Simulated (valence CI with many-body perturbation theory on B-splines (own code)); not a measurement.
## Lv35+: electric-dipole lines

Calculated by configuration interaction combined with many-body perturbation theory (CI+MBPT): three valence electrons over a frozen Dirac-Fock core [Xe] 4f14 5d10, a basis of 7 s, 7 p, 7 d, 7 f, 4 g, 2 h functions for each j, with the one-electron correlation potential Σ1 (screened to all orders), the two-electron term Σ2, the three-electron term Σ3, Breit, model QED; selected single and double excitations, second order for the rest, scaled by the run's own slope (own B-spline code, finite nucleus).

No measured spectrum was set against this ion. As an estimate, large intervals hold to a few tenths of a per cent, small ones and those within an open d or f shell to about a per cent. Excitations out of the core, of the other parity, are not computed and may begin above about 176 eV (a cautious bound); beyond it only levels of the ground parity were kept, without lifetimes. The start configuration was taken from a lighter ion of the sequence.

Lines 51 to 100 of 591 in falling wavelength, among levels below 1422900 cm⁻¹, chosen from the strongest by gf and those to the six lowest levels. Wavelengths and rates use the calculated energies. Electric multipoles are in the length gauge, E1 and E2 with the static RPA response of the core. Weak lines are less certain than strong ones. Lines between different terms over intervals too small for the method are left out, as are lines whose strength nearly cancels.

Levels are named by their leading jj configuration (3d3/2^4 stands for four electrons in 3d with j = 3/2), which in mixed levels can hold well under half, so a name can repeat and another be missing. Letters in brackets count levels of one name in rising energy.

```tsv
λ vac (Å)	Upper	Lower	A (s⁻¹)	log gf	Branch %
307.0	(5f5/2 5f7/2 6s) J=7/2 [b]	(5f5/2^3) J=9/2	1.24e+06	-3.85	52.6
306.4	(5f5/2 5f7/2 6s) J=3/2 [b]	(5f5/2^3) J=3/2	1.58e+06	-4.05	29.8
305.5	(5f7/2^2 6s) J=5/2	(5f5/2^2 5f7/2) J=5/2 [a]	5.27e+05	-4.35	16.8
297.5	(5f5/2 5f7/2 6s) J=1/2	(5f5/2^3) J=3/2	1.05e+06	-4.55	18.8
297.0	(5f7/2^2 6s) J=3/2	(5f5/2^2 5f7/2) J=5/2 [a]	4.80e+05	-4.60	8.3
297.0	(5f7/2^2 6s) J=11/2	(5f5/2^2 5f7/2) J=11/2 [a]	2.55e+05	-4.39	7.3
295.6	(5f5/2^2 6p1/2) J=9/2	(5f5/2 5f7/2 6s) J=7/2 [b]	1.40e+07	-2.74	0.1
291.2	(5f5/2 6s 6p1/2) J=7/2	(5f7/2 6s^2) J=7/2	2.72e+07	-2.56	0.3
290.8	(5f5/2 5f7/2 6p1/2) J=9/2 [a]	(5f7/2^2 6s) J=7/2	1.27e+07	-2.79	0.1
290.8	(5f5/2^2 6p1/2) J=9/2	(5f5/2 5f7/2 6s) J=9/2 [b]	4.11e+07	-2.28	0.2
290.6	(5f5/2 5f7/2 6p1/2) J=11/2 [a]	(5f7/2^2 6s) J=11/2	4.19e+07	-2.20	0.2
290.1	(5f5/2 5f7/2 6p1/2) J=9/2 [a]	(5f7/2^2 6s) J=11/2	3.31e+07	-2.38	0.2
288.2	(5f5/2 5f7/2 6s) J=11/2 [b]	(5f5/2^3) J=9/2	1.07e+05	-4.80	6.8
283.2	(5f5/2 5f7/2 6p1/2) J=5/2 [a]	(5f7/2^2 6s) J=7/2	5.81e+07	-2.38	0.3
280.9	(5f5/2^2 6p1/2) J=9/2	(5f5/2 5f7/2 6s) J=9/2 [a]	4.04e+07	-2.32	0.2
280.2	(5f5/2^2 6p1/2) J=3/2	(5f5/2 5f7/2 6s) J=5/2 [b]	4.43e+07	-2.68	0.2
279.4	(5f5/2 5f7/2 6p1/2) J=1/2	(5f7/2^2 6s) J=3/2	8.11e+07	-2.72	0.4
277.9	(5f5/2 5f7/2 6p1/2) J=5/2 [b]	(5f7/2^2 6s) J=3/2	2.68e+07	-2.73	0.1
277.6	(5f5/2 5f7/2 6p1/2) J=9/2 [b]	(5f7/2^2 6s) J=7/2	1.74e+07	-2.70	0.1
273.8	(5f5/2^2 6p1/2) J=7/2	(5f5/2 5f7/2 6s) J=9/2 [b]	5.81e+07	-2.28	0.3
273.4	(5f5/2 5f7/2 6p1/2) J=7/2 [b]	(5f7/2^2 6s) J=7/2	2.93e+07	-2.58	0.1
273.1	(5f5/2^2 6p1/2) J=5/2	(5f5/2 5f7/2 6s) J=5/2 [a]	5.34e+07	-2.45	0.3
268.7	(5f5/2 5f7/2 6p1/2) J=9/2 [b]	(5f7/2^2 6s) J=9/2	1.25e+07	-2.87	0.1
268.5	(5f7/2^2 6s) J=7/2	(5f5/2^3) J=5/2	5.49e+02	-7.32	0.0
266.6	(5f5/2^2 6p1/2) J=1/2	(5f5/2 5f7/2 6s) J=1/2	1.96e+08	-2.38	0.9
265.0	(5f5/2^2 6p1/2) J=7/2	(5f5/2 5f7/2 6s) J=9/2 [a]	4.76e+07	-2.40	0.2
264.8	(5f5/2 6p1/2^2) J=5/2	(5f7/2 6s 6p1/2) J=7/2 [b]	4.19e+07	-2.58	0.1
264.5	(5f5/2 6p1/2^2) J=5/2	(5f7/2 6s 6p1/2) J=5/2	6.46e+07	-2.39	0.1
264.5	(5f5/2 5f7/2 6p1/2) J=13/2	(5f7/2^2 6s) J=11/2	1.80e+07	-2.58	0.1
264.4	(5f5/2^2 6p1/2) J=3/2	(5f5/2 5f7/2 6s) J=5/2 [a]	1.01e+08	-2.37	0.5
259.3	(5f5/2 5f7/2 6p1/2) J=11/2 [b]	(5f7/2^2 6s) J=11/2	2.67e+07	-2.49	0.1
257.5	(5f7/2^2 6s) J=5/2	(5f5/2^3) J=5/2	8.97e+03	-6.27	0.3
255.2	(5f5/2 5f7/2 6p1/2) J=13/2	(5f7/2^2 6s) J=13/2	5.96e+07	-2.09	0.3
251.4	(5f7/2^2 6s) J=3/2	(5f5/2^3) J=5/2	1.25e+05	-5.33	2.1
245.0	(5f7/2^2 6s) J=5/2	(5f5/2^3) J=3/2	5.57e+03	-6.52	0.2
244.8	(5f5/2 6s 6p1/2) J=5/2 [a]	(5f5/2 6s^2) J=5/2	7.73e+08	-1.38	90.6
244.3	(5f7/2^2 6s) J=9/2	(5f5/2^3) J=9/2	2.47e+04	-5.65	2.0
242.7	(5f5/2 6p1/2^2) J=5/2	(5f7/2 6s 6p1/2) J=7/2 [a]	3.94e+07	-2.68	0.1
241.4	(5f7/2 6s 6p1/2) J=7/2 [a]	(5f7/2 6s^2) J=7/2	5.81e+08	-1.39	81.7
239.5	(5f7/2^2 6s) J=3/2	(5f5/2^3) J=3/2	3.37e+04	-5.94	0.6
239.1	(5f5/2 5f7/2 6p1/2) J=9/2 [a]	(5f5/2 5f7/2 6s) J=11/2 [b]	2.03e+08	-1.76	1.0
238.7	(5f5/2 5f7/2 6p1/2) J=5/2 [a]	(5f5/2 5f7/2 6s) J=3/2 [b]	4.30e+08	-1.66	2.0
237.8	(5f7/2^2 6s) J=11/2	(5f5/2^3) J=9/2	2.42e+03	-6.61	0.1
237.3	(5f7/2^2 6s) J=7/2	(5f5/2^3) J=9/2	1.18e+03	-7.10	0.0
235.3	(5f5/2 5f7/2 6p1/2) J=11/2 [a]	(5f5/2 5f7/2 6s) J=13/2	2.25e+08	-1.65	1.1
233.9	(5f5/2 5f7/2 6p1/2) J=7/2 [a]	(5f5/2 5f7/2 6s) J=5/2 [b]	6.56e+08	-1.37	3.1
232.5	(5f5/2 5f7/2 6p1/2) J=3/2 [a]	(5f5/2 5f7/2 6s) J=1/2	1.23e+09	-1.40	5.8
231.2	(5f5/2 5f7/2 6p1/2) J=5/2 [a]	(5f5/2 5f7/2 6s) J=3/2 [a]	5.41e+08	-1.58	2.5
230.1	(5f5/2 5f7/2 6p1/2) J=9/2 [b]	(5f5/2 5f7/2 6s) J=11/2 [b]	5.13e+07	-2.39	0.2
229.9	(5f7/2^2 6p1/2) J=7/2	(5f7/2^2 6s) J=5/2	2.17e+07	-2.86	0.1
```

Question: How does gf follow from A for the line at 291.2 Å?

Answer: gf = 1.4992 × (2J+1)_upper × A / σ², with σ = 343399 cm⁻¹ and 2J+1 = 8: gf = 0.00277.

Cost: the calculation behind this needed 1.8 min of wall time on one thread of Intel Xeon at 2.3 GHz. The host was shared, so the time is rough.
